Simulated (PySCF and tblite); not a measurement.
Results of a calculation; reference values are marked as such.
CF3CH(OH)CH3, C3H5F3O, numbered as in [CH3:1][C@H:2]([OH:3])[C:4]([F:5])([F:6])[F:7].

Free energies: B3LYP-D3(BJ)/def2-TZVP (IEF-PCM, chloroform) on PBE0-D3(BJ)/def2-SVP structures plus GFN2-xTB thermal terms, symmetry and mirror images included. Conformers within 3 kcal/mol (GFN2-xTB free energy) were kept, 8 at most. GIAO shieldings: PBE0/pcSseg-1 (IEF-PCM, chloroform). Shifts are against TMS (¹H), TMS (¹³C), CFCl3 (¹⁹F) at the same level. Programs: PySCF with density fitting and tblite.

Torsions listed: C1–C2–O3–H3.

```csv
conformer,shape,symmetry,E(GFN2) kcal/mol,E(DFT) kcal/mol
1,-179°,C1,1.03,0.00
2,-60°,C1,0.00,0.19
```

Q: How much do the weights at 298.15 K and the averaged shift of C1 depend on how the conformers are weighted?

A: 
| weighting | 1 (%) | 2 (%) | δ (ppm) | rms dipole (D) |
| --- | --- | --- | --- | --- |
| DFT energy with thermal terms, symmetry and mirror images (full scheme) | 65 | 35 | 16.9 | 1.99 |
| DFT energy with symmetry and mirror images | 58 | 42 | 17.1 | 2.03 |
| bare DFT energy | 58 | 42 | 17.1 | 2.03 |
| GFN2-xTB energy with symmetry and mirror images | 15 | 85 | 18.2 | 2.23 |
| GFN2-xTB free energy | 19 | 81 | 18.1 | 2.21 |
| leading conformer alone | 100 | 0 | 16.0 | 1.81 |
| equal weights | 50 | 50 | 17.3 | 2.07 |

The largest departure from the full scheme, 1.3 ppm, comes with: GFN2-xTB energy with symmetry and mirror images.

Time and hardware: the run behind this (12 atoms in its input) took 2.2 min of wall time on one thread of Arm Neoverse V1. The host was shared with other jobs, which can slow a run.
